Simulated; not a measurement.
Values are calculated unless marked as measured or tabulated.
Species: Ac LXXX. Configuration: [Ne].

Code: a radial shooting solver on a logarithmic mesh with Libxc functionals. Model: scalar-relativistic Kohn-Sham, PBE, spin-polarised, spherical densities, finite nucleus; Fermi nuclear charge, rms radius 5.6697 fm.

Energy parts (eV):
total: -455982.01
kinetic: 556912.74
electron-nucleus: -1035802.74
Hartree: 27634.50
exchange-correlation: -4726.52

Orbitals (lengths in bohr, moments of r in powers of bohr):
orbital  occ.  eigenvalue (eV)      <r^2>       <r^4>
1s          2        -114990.6  0.0002867   2.322e-07
2s          2        -27299.77   0.004186  0.00003028
2p          6        -24189.79   0.003640  0.00002600

The highest occupied level is 2p at -24190 eV. Summed over all electrons, <r^2> = 0.03079 bohr^2, which gives a Langevin (diamagnetic) susceptibility term of -0.0244 x 10^-6 cm^3/mol. For comparison, the ionisation energy in NIST's Atomic Spectra Database is 23480 eV (theoretical). In exact Kohn-Sham theory the highest level is minus the ionisation energy, but local and semilocal functionals leave it too shallow, through self-interaction and a potential that decays too fast; potentials with the right tail come closer.

Beside tabulated values, note that scalar-relativistic runs lack spin-orbit coupling.

The calculation behind this needed 0.07 s of wall time on one thread (processor not recorded).
